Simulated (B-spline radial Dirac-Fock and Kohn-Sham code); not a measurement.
Level of theory: Dirac-Fock ΔSCF + Breit + QED; an atomic code on a B-spline grid. Free atoms and ions in their tabulated ground configurations, energies from the vacuum level.

Question: Order these levels by binding energy, lowest first.
A. Ba⁵⁺ 2p3/2
B. Hs⁴⁺ 3d5/2
C. La⁶⁺ 2s
D. Sn⁷⁺ 2s
E. Gd⁵⁺ 2s
F. Hs²⁺ 3d3/2

Answer: D (4599.5 eV), A (5314.9 eV), B (5632.9 eV), F (5980.6 eV), C (6359.6 eV), E (8461.8 eV).

Values without a named source are computed, but for edge energies of neutral atoms, which are taken from tables.
